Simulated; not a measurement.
Problem. Calculated with a radial shooting solver on a logarithmic mesh with Libxc functionals: non-relativistic Kohn-Sham, LDA (Slater exchange, Perdew-Wang correlation), spin-unpolarised, spherical densities, point nucleus. Response by self-consistent Sternheimer equations with the Hartree and adiabatic LDA kernel. For heavy and open-shell atoms this level of theory can miss by tens of per cent. Estimate the static dipole polarisabilities of Pr ([Xe] 4f3 6s2) and Bh ([Rn] 5f14 6d5 7s2) and the C6 coefficients of the three pairs.

Solution. alpha = 233.5 and 100.4 bohr^3; C6 = 4192 (Pr-Pr), 2320 (Pr-Bh), 1395 (Bh-Bh) hartree bohr^6.

Timing: of two timed runs behind this, the shorter took 0.63 s of wall time and the longer 0.99 s, on one thread (processor not recorded).
